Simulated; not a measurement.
Reactions of `[CH3][Ge]([CH3])([F])[F]`.

Program: an electronic-structure code. Geometries: PBE0-D4/def2-TZVP. ΔE: electronic, gas phase. CBS: MP2 limit from def2 TZ/QZ plus the TZ coupled-cluster correction, frozen cores. This one scheme is used for every species. Functionals use def2-TZVPP. B3LYP here is the variant with VWN-RPA as its local correlation; programs differ in this. Elements past krypton have def2 core potentials. For Ga, Ge, Sn outer-core shells are correlated without core-valence functions, which leaves a few kJ/mol of doubt a bond. Scalar relativity is left out up to krypton. Each species was taken in one conformer, which may not be the lowest.

```tsv
reaction	B3LYP-D4 (kJ/mol)	CCSD(T)/CBS(def2) (kJ/mol)
`[CH3][Ge]([CH3])([F])[F]` + `CSS` → `CSSC` + `[CH3][GeH]([F])[F]`	43	47
`[CH3][Ge]([CH3])([F])[F]` + `[NH2][Ga]([NH2])[OH]` → `C[O][Ga]([NH2])[NH2]` + `[CH3][GeH]([F])[F]`	101	113
`[CH3][Ge]([CH3])([F])[F]` + NH₃ → `[CH3][Ge]([NH2])([F])[F]` + CH₄	-29	-26
`[CH3][Ge]([CH3])([F])[F]` + `[CH3][SnH]([F])[SH]` → `C[S][SnH]([CH3])[F]` + `[CH3][GeH]([F])[F]`	61	65
`[CH3][Ge]([CH3])([F])[F]` + `CC(N)S` → `CSC(C)N` + `[CH3][GeH]([F])[F]`	37	42
```

Largest T1 diagnostic: 0.013, for `[NH2][Ga]([NH2])[OH]`.

Wall-clock times of runs on species here: PBE0-D4/def2-TZVP vibrational analysis (12 runs), 1.7 s to 9.3 min each. They ran on 2 to 4 threads of various AMD EPYC, Arm Neoverse and Intel Xeon processors (where recorded), plus one NVIDIA H100 GPU for one of the runs. Some shared hosts and GPUs; development build.
